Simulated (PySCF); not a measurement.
## Optical rotation: SMILES N#CC[C@H]1SC[C@@H]1[S-], [C5H6NS2]-, charge -1

Molfile (atoms numbered from 1):
```
C5H6NS2
     RDKit          3D

 14 14  0  0  0  0  0  0  0  0999 V2000
    3.6062   -0.8522   -0.1950 N   0  0  0  0  0  0  0  0  0  0  0  0
    2.6419   -0.3193    0.1221 C   0  0  0  0  0  0  0  0  0  0  0  0
    1.4323    0.3464    0.5069 C   0  0  0  0  0  0  0  0  0  0  0  0
    0.2374   -0.1096   -0.3199 C   0  0  1  0  0  0  0  0  0  0  0  0
   -0.4849   -1.7559    0.0996 S   0  0  0  0  0  0  0  0  0  0  0  0
   -1.9430   -0.6687   -0.1279 C   0  0  0  0  0  0  0  0  0  0  0  0
   -1.0937    0.6043   -0.0234 C   0  0  2  0  0  0  0  0  0  0  0  0
   -1.4933    1.9226   -1.1328 S   0  0  0  0  0  0  0  0  0  0  0  0
    1.2397    0.1584    1.5684 H   0  0  0  0  0  0  0  0  0  0  0  0
    1.5501    1.4247    0.3503 H   0  0  0  0  0  0  0  0  0  0  0  0
    0.4711   -0.0917   -1.3875 H   0  0  0  0  0  0  0  0  0  0  0  0
   -2.3562   -0.8111   -1.1258 H   0  0  0  0  0  0  0  0  0  0  0  0
   -2.7157   -0.8111    0.6265 H   0  0  0  0  0  0  0  0  0  0  0  0
   -1.0924    0.9628    1.0164 H   0  0  0  0  0  0  0  0  0  0  0  0
  1  2  3  0
  2  3  1  0
  3  4  1  0
  4  5  1  0
  5  6  1  0
  6  7  1  0
  7  8  1  0
  7  4  1  0
  3  9  1  0
  3 10  1  0
  4 11  1  6
  6 12  1  0
  6 13  1  0
  7 14  1  1
M  CHG  1   8  -1
M  END
```

Method used: PySCF, TDDFT wB97X-D/aug-cc-pVDZ circular dichroism and optical rotation, one conformer, gas phase. Geometry: GFN2-xTB.

The molecule is flexible and this is one conformer; a measurement averages over conformers. For a gas-phase anion, states above the detachment energy (about 2.8 eV, taken as minus the energy of the highest occupied orbital) lie in the continuum and depend on the basis.

Stereocentres: C4 R, C7 S.

(1) What is the specific rotation at 633, 589.3, 546, 436, 405 nm?

Results:

(1) [α] in deg dm⁻¹ (g/mL)⁻¹:
```csv
λ (nm),origin-invariant length gauge,modified velocity gauge,length gauge (centre of mass),isotropic polarisability (au)
633,+179.3,+174.6,+178.7,138.3
589.3,+200.3,+195.5,+199.8,140.2
546,+219.0,+214.6,+218.7,142.7
436,+34.8,+47.2,+36.7,157.3
405,-552.0,-503.5,-552.8,168.9
```

The shortest wavelength is close to the first absorption, where this undamped response comes out too large.

Q: And for the mirror image at 589.3 nm?

A: -200.3 deg dm⁻¹ (g/mL)⁻¹ (origin-invariant length gauge): the same size and the opposite sign.

Q: What is the molar rotation [Φ] = [α]·M/100 of the geometry above at 589.3 nm?

A: With M = 144.23 g/mol, +288.9 deg cm² dmol⁻¹ (origin-invariant length gauge).

The first excitation lies at 3.44 eV (360 nm) with R = -8.4 × 10⁻⁴⁰ esu² cm² (velocity form).

Time and hardware: the PySCF run behind this (14 atoms in its input) needed 2.4 min on one thread of Arm Neoverse V1, with a peak memory of 1.1 GiB. The host was shared with other jobs, which can slow a run.
